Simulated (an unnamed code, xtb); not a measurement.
# Relative energy of two isomers of C2H3Ga

Structure X is `C=[CH][Ga]`, a singlet and structure Y is `C#[C][GaH2]`, a singlet. Both are isolated molecules in the gas phase, relaxed with PBE-D3(BJ)/def2-SVP.

X (Å):

```xyz
6

C    -1.4969    0.6936    1.8379
C    -0.8872    0.3460    0.6803
Ga   -0.6035   -0.2478    3.4215
H    -0.0259   -0.3583    0.6643
H    -1.1797    0.7178   -0.3215
H    -2.3484    1.3995    1.7805
```

Y (Å):

```xyz
6

C    -1.3858   -0.1027    1.3487
C    -1.9629   -1.1917    1.3203
Ga   -0.4862    1.5957    1.3931
H    -2.4699   -2.1484    1.2953
H     1.0799    1.6061    1.2523
H    -1.3612    2.8904    1.5681
```

Quicker runs give these differences E(Y) − E(X): GFN2-xTB +1.256 eV; HF/STO-3G −0.734 eV (at GFN2-xTB geometries); r2SCAN-D4/def2-SVP +0.907 eV (at GFN2-xTB geometries).

**Question.** Estimate E(Y) − E(X) at the level CCSD(T)/def2-TZVPP.

**Answer.** Calculated at CCSD(T)/def2-TZVPP: E(Y) − E(X) = +0.774 eV, so structure X lies lower.

How the difference moves with the method:

```json
{"level": "GFN2-xTB", "geometry": "GFN2-xTB", "E(Y) − E(X) (eV)": "+1.256", "departure from the last row (eV)": "+0.482", "job, with rough time for the two": "optimisation"}
{"level": "HF/STO-3G", "geometry": "GFN2-xTB", "E(Y) − E(X) (eV)": "−0.734", "departure from the last row (eV)": "−1.509", "job, with rough time for the two": "single point, 0.46 s"}
{"level": "r2SCAN-D4/def2-SVP", "geometry": "GFN2-xTB", "E(Y) − E(X) (eV)": "+0.907", "departure from the last row (eV)": "+0.133", "job, with rough time for the two": "single point, 1.6 s"}
{"level": "PBE-D3(BJ)/def2-SVP", "geometry": "PBE-D3(BJ)/def2-SVP", "E(Y) − E(X) (eV)": "+1.163", "departure from the last row (eV)": "+0.389", "job, with rough time for the two": "optimisation, 7.5 s"}
{"level": "HF/def2-TZVPP", "geometry": "PBE-D3(BJ)/def2-SVP", "E(Y) − E(X) (eV)": "+0.830", "departure from the last row (eV)": "+0.055", "job, with rough time for the two": "part of the CCSD(T) run"}
{"level": "MP2/def2-TZVPP", "geometry": "PBE-D3(BJ)/def2-SVP", "E(Y) − E(X) (eV)": "+0.611", "departure from the last row (eV)": "−0.163", "job, with rough time for the two": "part of the CCSD(T) run"}
{"level": "CCSD(T)/def2-TZVPP", "geometry": "PBE-D3(BJ)/def2-SVP", "E(Y) − E(X) (eV)": "+0.774", "departure from the last row (eV)": "", "job, with rough time for the two": "single point, 29 s"}
```

As drawn, Y has 1 C≡C, 2 Ga–H in place of 1 C=C, 2 C–H.

HF/STO-3G puts the two in the other order. The largest departure from CCSD(T)/def2-TZVPP is that of HF/STO-3G, 1.509 eV.

With harmonic frequencies from PBE-D3(BJ)/def2-SVP (ideal gas, rigid rotor, one conformer each, 600 K, 1 atm): the zero-point term adds −0.220 eV; ΔH is +0.609 and ΔG +0.580 eV.

The correlated steps freeze 11 core orbitals; the filled d shell of Ga is correlated, in a basis made for valence electrons. Codes used: unnamed code, xtb 6.7.1; the last row on 1 thread of Intel(R) Xeon(R) 6975P-C (Granite Rapids) on a shared host.

Wall-clock times with 6 atoms in the input: unnamed code (10 runs), 0.18 to 18 s each. They ran on one thread of Intel Xeon 6975P-C (Granite Rapids). Each time covers all that its run computed. The machines were shared, so the times are rough. The unnamed code was a development build.
